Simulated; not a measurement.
Harmonic frequencies (cm⁻¹) at PBE0-D4/def2-TZVP from the program: 38, 66, 79, 271, 534, 615, 636, 716, 734, 784, 896, 925, 969, 1121, 2174, 2212, 2259, 2272.

Each molecule was computed in one conformer, which needn't be the lowest.

Problem. Which molecule is it?
A. `O[Si]([SiH3])Cl`•
B. `[SiH3]O[SiH]Cl`•
C. `O[Si](O)(O)[S]`•
D. `[SiH2]O[SiH2]Cl`•

Solution. D.

Wall-clock times of runs on species here: PBE0-D4/def2-TZVP vibrational analysis (4 runs), 55 s to 2.2 min each. They ran on 4 threads of various Arm Neoverse and Intel Xeon processors. Shared hosts; development build.
